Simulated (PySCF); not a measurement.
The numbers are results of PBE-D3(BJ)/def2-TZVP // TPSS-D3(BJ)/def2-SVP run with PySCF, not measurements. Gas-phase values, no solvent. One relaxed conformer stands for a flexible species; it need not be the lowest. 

Reference species: [Cu(CO)(CH3)] (neutral, multiplicity 1).

The LUMO is -3.18 eV. The coordination number comes out as 2 and the charge on the central atom (meta-Löwdin) is 0.52 e.

Changed species: [Cu(H2O)(CH3)] (L = H2O, X = CH3; the reference has L = CO, X = CH3).

Predict the effect on the LUMO, coordination number and charge on the central atom (meta-Löwdin).

the LUMO increases by 1.53 eV, to -1.65 eV; the coordination number stays essentially unchanged; the charge on the central atom (meta-Löwdin) falls by 0.23 e, to 0.29 e.
